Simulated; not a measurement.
Starting geometry of a relaxation: BH3(SMe2), reference geometry (rough xTB geometry).

```xyz
13

B      1.3564     0.3435     1.0267
H      1.9999    -0.6062     1.3268
H      1.6779     0.8506    -0.0001
H      1.1814     1.1020     1.9191
C     -0.1166    -1.3925    -0.8144
S     -0.4359    -0.4045     0.6782
C     -1.2630     1.0123    -0.1123
H      0.4622    -0.8042    -1.5208
H     -1.0599    -1.7107    -1.2483
H      0.4595    -2.2585    -0.5025
H     -0.6159     1.4270    -0.8793
H     -1.4360     1.7540     0.6610
H     -2.2101     0.6874    -0.5341
```
Charge 0, spin multiplicity 1.

Level of theory: B3LYP (VWN5)/def2-TZVP, restricted as run.

After 7 energy evaluations the energy has fallen by 3.23 kJ/mol and the intended bonds are there, in a shape that is four-coordinate with largest angles of 115° and 115°. The end point (Cs): minimum.

Final geometry:
```xyz
13

B      1.3793     0.3481     1.0378
H      1.9872    -0.6294     1.3971
H      1.7664     0.8421     0.0066
H      1.1478     1.1306     1.9254
C     -0.1191    -1.4014    -0.8356
S     -0.3965    -0.3761     0.6270
C     -1.2744     1.0200    -0.1128
H      0.4377    -0.8346    -1.5807
H     -1.0721    -1.7457    -1.2348
H      0.4733    -2.2550    -0.5111
H     -0.6617     1.4659    -0.8952
H     -1.4332     1.7461     0.6824
H     -2.2348     0.6895    -0.5061
```

Bonds are judged by distance (1.2 times the sum of covalent radii, 1.32 for bridging hydrogen, 1.5 where pieces are held stiffly; atoms across a flat four-ring of two O, N, S or halogen bridges, and doubly bridged s-block atoms, are not joined).
